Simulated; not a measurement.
Results of a calculation; reference values are marked as such.
Zr4+, 36 electrons, occupied as [Ar] 3d9 4s2 4p6 4d1 (not the ground configuration). Code: a radial shooting solver on a logarithmic mesh with Libxc functionals. Model: Dirac Kohn-Sham, LDA (Slater exchange, Perdew-Wang correlation), spin-unpolarised, spherical densities, point nucleus; open shells fill j = l - 1/2 first.

Spin-orbit splittings of the eigenvalues, e(l+1/2) - e(l-1/2), with zeta = 2 splitting/(2l+1) and mean radii in bohr:

shell,occ.,splitting (eV),zeta (eV),<r> j=l-1/2,<r> j=l+1/2
2p,6,85.69,57.13,0.1387,0.1431
3p,6,14.01,9.338,0.4506,0.4608
3d,9,2.606,1.042,0.4408,0.4442
4p,6,2.143,1.429,1.252,1.278
4d,1,0.2576,0.1031,1.606,1.615
5p,0,0.4604,0.3069,2.920,2.963

The calculation behind this took 0.15 s of wall time on one thread (processor not recorded).
